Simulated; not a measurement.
```yaml
crystal:
  periodic: [false, false, false]
  atoms:
    - {symbol: Al, position_ang: [-0.145557, -0.249588, 0.004539]}
    - {symbol: C, position_ang: [1.794925, -0.361446, -0.011203]}
    - {symbol: H, position_ang: [2.216423, 0.060478, 0.917914]}
    - {symbol: H, position_ang: [2.221062, 0.231768, -0.838371]}
    - {symbol: H, position_ang: [2.165728, -1.393541, -0.106561]}
    - {symbol: C, position_ang: [-1.196774, 1.385399, 0.001609]}
    - {symbol: H, position_ang: [-1.051015, 1.940054, -0.941873]}
    - {symbol: H, position_ang: [-0.877367, 2.065477, 0.809760]}
    - {symbol: H, position_ang: [-2.276232, 1.202892, 0.116922]}
    - {symbol: h, position_ang: [-1.132217, -1.939007, 0.019357]}
    - {symbol: N, position_ang: [-1.718996, -2.942477, 0.027917]}
basis:
  gaussian: {orbitals: 6-31G, nuclear_model: gaussian}
hamiltonian: {xc: {name: wB97X-V}}
scf: {omitted_lower_state_checks: [starts]}
```

```sh
$ dft run in.yaml --threads 4 --pin off --events-out ev --progress --plain --max-ram 3916MiB
```

It prints (some lines left out):

```
Error: YAML parse error: error: line 13 column 16: `h` is not an element symbol (H … Og, case-exact)
11 |     - {symbol: H, position_ang: [-0.877367, 2.065477, 0.809760]}
12 |     - {symbol: H, position_ang: [-2.276232, 1.202892, 0.116922]}
13 |     - {symbol: h, position_ang: [-1.132217, -1.939007, 0.019357]}
14 |     - {symbol: N, position_ang: [-1.718996, -2.942477, 0.027917]}
15 | basis:
```

In this input an element symbol is wrong. The program refused the input.

Timing: the calculation behind this (11 atoms in its input) lasted 0.05 s of wall time on 4 threads of Arm Neoverse V2. The host was shared, so the time is rough. The program was a development build.
